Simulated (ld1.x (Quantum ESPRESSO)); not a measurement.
## PBEsol RRKJ dataset for Mn (Z = 25), fully relativistic all-electron reference.

* Element: manganese
* Generator: ld1.x (Quantum ESPRESSO) 7.5
* Type: norm-conserving RRKJ (Kleinman–Bylander form)
* Functional: PBEsol
* Relativity: fully relativistic
* Frozen core: [Ar]
* Valence charge: 7
* Reference configuration: 3d5 4s2 4p0
* Partial waves: 4s (bound): rc 2.70 bohr; 4p (bound, empty): rc 2.60 bohr; 3d (bound): rc 1.10 bohr
* Local potential: all-electron potential smoothed inside 1.95 bohr (lloc = -2)
* Core correction: a·sin(br)/r model core inside 1.05 bohr

Open shells are filled in proportion to 2j + 1 (rel_dist='average').

All-electron outer shells of the reference configuration (PBEsol, scalar-relativistic, ld1.x):

| shell | level (eV) | outermost node (bohr) | outermost maximum (bohr) |
| --- | --- | --- | --- |
| 3s | -85.64 | 0.34 | 0.74 |
| 3p | -54.48 | 0.31 | 0.75 |
| 3d | -6.79 | – | 0.76 |
| 4s | -5.12 | 1.05 | 2.51 |
| 4p | -1.35 | 1.16 | 3.38 |

(1) Does this generation succeed?

## Answers

(1) No. ld1.x (Quantum ESPRESSO) 7.5 stopped with "compute_phi: phi has nodes before r_c": the RRKJ expansion in Bessel functions gave a pseudo-wave with a node inside its radius. Before that it printed "This function has    1 nodes for 0 < r <    2.667".

Timing: the calculation behind this lasted 0.62 s of wall time on one thread (processor not recorded).
